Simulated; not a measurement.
The numbers below are computed, except where a source is named.
Kinetic energies: the exact non-interacting value of the Kohn-Sham orbitals and orbital-free approximations, as 100 (|E| - |E exact|)/|E exact|, negative where the magnitude is too small. Species: B4+ 1s1; He+ 1s1; Re+ [Xe] 4f14 5d5 6s1; Sn2+ [Kr] 4d10 5s2. Level of theory: non-relativistic Kohn-Sham, PBE, spin-polarised, spherical densities, point nucleus (a radial shooting solver on a logarithmic mesh with Libxc functionals). Every spin shell is full or empty, so the densities are truly spherical. Functionals are evaluated on that one density, not self-consistently.

| functional | B4+ | He+ | Re+ | Sn2+ |
|---|---|---|---|---|
| exact (hartree) | 12.4679 | 1.98786 | 15784.0 | 6021.76 |
| Thomas-Fermi | -8.37 | -8.61 | -4.75 | -5.29 |
| von Weizsacker | 0.00 | 0.00 | -63.79 | -58.43 |
| TF + vW | +91.63 | +91.39 | +31.46 | +36.28 |
| TF + vW/9 | +2.74 | +2.50 | -0.72 | -0.67 |
| TF + vW/5 | +11.63 | +11.39 | +2.49 | +3.03 |
| LC94 | +2.24 | +2.03 | -0.01 | +0.08 |
| APBEK | +2.08 | +1.89 | +0.02 | +0.13 |
| revAPBEK | +2.98 | +2.78 | +0.16 | +0.31 |
| Perdew 92 | +2.76 | +2.52 | -0.72 | -0.66 |
| Thakkar | +2.44 | +2.24 | -0.79 | -0.56 |
| Pearson | -2.34 | -2.55 | -0.89 | -0.91 |
| LKT | +62.57 | +62.22 | +16.29 | +19.20 |
| PG1 | +55.24 | +54.85 | +12.70 | +15.09 |
| DePristo-Kress | +2.88 | +2.54 | -0.22 | -0.09 |

Timing: 4 timed runs behind this needed 0.06 to 0.32 s of wall time each, on one thread (processor not recorded).
